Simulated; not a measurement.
Consider the redistribution: `[SiH3][SnH3]` + `ClC[SiH2][SnH3]` → `Cl[SiH2][SnH3]` + `C[SiH2][SnH3]`.

Program: an electronic-structure code. Geometries: PBE0-D4/def2-TZVP. ΔE: electronic, gas phase. CCSD(T)/CBS adds triple-zeta CCSD(T) − MP2 to the extrapolated MP2 energy (def2 sets, frozen cores). Functionals use def2-TZVPP. Elements past krypton have def2 core potentials. For Sn outer-core shells are correlated without core-valence functions, which leaves a few kJ/mol of doubt a bond. Each species was taken in one conformer, which may not be the lowest.

CCSD(T)/CBS gives -38.6 kcal/mol.

Another level gave -38.9 kcal/mol. Which?
A. CAM-B3LYP/def2-TZVPP
B. RPA@PBE/def2-TZVPP
C. B97M-V/def2-TZVPP
D. LDA (SPW92)/def2-TZVPP

A. CAM-B3LYP -38.9, RPA@PBE/def2-TZVPP -35.9, LDA (SPW92) -37.0, B97M-V -40.1 kcal/mol.

Largest T1 diagnostic among the species: 0.013.

From BLYP to BHLYP (50 % exact exchange), in def2-TZVPP and without D4, ΔE moves by −1.8 kcal/mol. At CCSD(T), def2-SVP lies +2.8 kcal/mol from the extrapolated value and def2-TZVPP +0.7 kcal/mol.

CCSD(T)/CBS has its own doubt, a few kJ/mol and more with outer-core shells, so smaller differences from it don't rank the levels.

Wall times of runs on species here (8 to 11 atoms): CCSD(T)/def2-SVP single point (4 runs), 3.1 to 10 s each; PBE0-D4/def2-TZVP vibrational analysis (4 runs), 95 s to 4.1 min each. They ran on 2 to 4 threads of Arm Neoverse V1 or Arm Neoverse V2 (where recorded). Some hosts were shared, and the program was a development build.
